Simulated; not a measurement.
Reaction (formal exchange of groups at the Si–N bond): `N[SiH2]OC[SiH3]` + BH₃ → `B[SiH2]OC[SiH3]` + NH₃

Gas-phase electronic energies from the program, PBE0-D4/def2-TZVP geometries. CCSD(T)/CBS adds triple-zeta CCSD(T) − MP2 to the extrapolated MP2 energy (def2 sets, frozen cores). This one scheme is used for every species. Functionals use def2-TZVPP. B3LYP here is the variant with VWN-RPA as its local correlation; programs differ in this. One conformer a species, not always the lowest.

(1) Is it downhill or uphill in electronic energy at CCSD(T)/CBS, and by how much? (An estimate is asked.)

(2) What do these levels give: r2SCAN-D4, PBE0-D4, B3LYP-D4, ωB97M-V, B2PLYP, SCS-MP2/def2-TZVPP, CCSD(T)/def2-TZVPP, HF/def2-QZVPP, SCS-MP2/def2-QZVPP, HF/CBS(def2), MP2/CBS(def2), CCSD/CBS(def2)? (Best estimate.)

Largest T1 diagnostic among the species: 0.012.

Results:

(1) The program gave: Uphill: ΔE = +0.88 eV.

(2) The program gave: r2SCAN-D4 0.84, PBE0-D4 0.78, B3LYP-D4 0.88, ωB97M-V 0.92, B2PLYP 0.93, SCS-MP2/def2-TZVPP 0.98, CCSD(T)/def2-TZVPP 0.88, HF/def2-QZVPP 1.06, SCS-MP2/def2-QZVPP 0.99, HF/CBS(def2) 1.06, MP2/CBS(def2) 0.98, CCSD/CBS(def2) 0.90 eV.

In def2-TZVPP, CCSD(T) changes the Hartree–Fock value by −0.17 eV (the triples alone add −0.02 eV) and MP2 changes it by −0.07 eV. From PBE to PBE0 (25 % exact exchange), in def2-TZVPP and without D4, ΔE moves by +0.08 eV.

Wall-clock times of runs on species here (4 to 14 atoms): B97M-V/def2-TZVPP single point (2 runs), 1.1 to 1.2 s each on 2 threads; CCSD(T)/def2-TZVPP single point (4 runs), 0.85 s to 14 min each on 2 to 4 threads. They ran on various AMD EPYC and Arm Neoverse processors (where recorded). Some hosts were shared, and the program was a development build.
